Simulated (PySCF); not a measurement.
Cost against size for one kind of job: GIAO PBE0/pcSseg-1 NMR shielding, non-relativistic, gas phase in PySCF 2.14.0, density-fitted response routines; work: shieldings, charges and field gradients. Hardware: one thread, Arm Neoverse V2 (aarch64), no GPU (shared host). Other jobs ran on the host; a repeat could differ by tens of per cent or more.

```tsv
species (SMILES)	atoms	electrons	basis functions	SCF cycles	wall time
O=[C]([O-])[GeH2]/[CH]=C\Cl	11	88	170	13	26 s
C=CB(P)COC	17	62	176	14	25 s
C=C=C(C)c1ccncc1	19	70	215	14	?
N#CCCc1ccccc1	19	70	215	14	38 s
C=C/C=C\c1ccncc1	19	70	215	14	35 s
C=C(C)[Si@@H](Cl)[C@H](C)OC	22	88	232	14	55 s
C=C[C@@]1(Cl)CC[C@@H]2O[C@@H]2C1	21	84	232	14	48 s
CC[P+](CC)(CC)CC	29	82	260	12	67 s
```

Problem. Estimate the withheld figures.

Solution. `C=C=C(C)c1ccncc1`: 40 s.

Problem. Which species took longest, and how many times the shortest run?

Solution. `CC[P+](CC)(CC)CC`, at 67 s: about 2.7 times the shortest (25 s).
